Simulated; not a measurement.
Cm IV, 93 electrons, occupied as [Rn] 5f7 (the NIST ground configuration). Calculated with a radial shooting solver on a logarithmic mesh with Libxc functionals: scalar-relativistic Kohn-Sham, PBE, spin-polarised, spherical densities, point nucleus; open shells are filled with parallel spins first (spin-orbit coupling, left out, can overturn this in heavy ions).

Normalised radial functions P(r) = r R(r), r in bohr:

r,6s up,6p up,5f up
0.001689,0.1054,0.0061,0.0000
0.001951,0.1129,0.0076,0.0000
0.002253,0.1201,0.0096,0.0000
0.002602,0.1269,0.0119,0.0000
0.003029,0.1332,0.0151,0.0000
0.003498,0.1380,0.0188,0.0000
0.00404,0.1412,0.0233,0.0000
0.004703,0.1421,0.0293,0.0000
0.005432,0.1399,0.0361,0.0000
0.006273,0.1341,0.0443,0.0000
0.007303,0.1231,0.0546,0.0001
0.008434,0.1073,0.0661,0.0001
0.00974,0.0857,0.0794,0.0002
0.01134,0.0561,0.0951,0.0003
0.0131,0.0216,0.1114,0.0004
0.01512,-0.0185,0.1285,0.0007
0.01761,-0.0651,0.1462,0.0013
0.02033,-0.1106,0.1611,0.0021
0.02348,-0.1533,0.1720,0.0034
0.02734,-0.1895,0.1764,0.0057
0.03157,-0.2087,0.1705,0.0091
0.03646,-0.2067,0.1516,0.0143
0.04245,-0.1755,0.1148,0.0228
0.04902,-0.1156,0.0629,0.0349
0.05661,-0.0286,-0.0037,0.0524
0.06538,0.0761,-0.0796,0.0771
0.07612,0.1866,-0.1582,0.1128
0.0879,0.2665,-0.2164,0.1574
0.1015,0.2957,-0.2417,0.2130
0.1182,0.2496,-0.2167,0.2820
0.1365,0.1282,-0.1374,0.3529
0.1576,-0.0490,-0.0114,0.4215
0.1835,-0.2469,0.1446,0.4788
0.2119,-0.3803,0.2728,0.5043
0.2448,-0.4017,0.3365,0.4868
0.2849,-0.2711,0.2968,0.4086
0.3291,-0.0235,0.1516,0.2727
0.38,0.2708,-0.0672,0.0813
0.4424,0.5177,-0.3082,-0.1639
0.5109,0.5902,-0.4656,-0.4112
0.5901,0.4561,-0.4894,-0.6424
0.6869,0.1160,-0.3423,-0.8363
0.7933,-0.3020,-0.0670,-0.9501
0.9162,-0.6939,0.2721,-0.9880
1.067,-0.9710,0.6080,-0.9524
1.232,-1.0554,0.8330,-0.8633
1.423,-0.9782,0.9299,-0.7398
1.643,-0.7926,0.8993,-0.6009
1.913,-0.5536,0.7619,-0.4550
2.209,-0.3459,0.5801,-0.3295
2.551,-0.1892,0.3948,-0.2242
2.97,-0.0857,0.2320,-0.1386
3.43,-0.0344,0.1230,-0.0809
3.961,-0.0115,0.0563,-0.0428
4.611,-0.0029,0.0206,-0.0191
5.325,-0.0006,0.0065,-0.0077

6s up: eigenvalue -81.593 eV, 5 radial nodes at r = 0.0142, 0.0590, 0.152, 0.333, 0.716 bohr, <r> = 1.33 bohr, 90 % of the charge inside 1.89 bohr. 6p up: eigenvalue -50.768 eV, 4 radial nodes at r = 0.0562, 0.159, 0.365, 0.817 bohr, <r> = 1.64 bohr, 90 % of the charge inside 2.35 bohr. 5f up: eigenvalue -32.257 eV, 1 radial node at r = 0.401 bohr, <r> = 1.19 bohr, 90 % of the charge inside 1.88 bohr.

The calculation behind this took 0.4 s on one thread (processor not recorded).
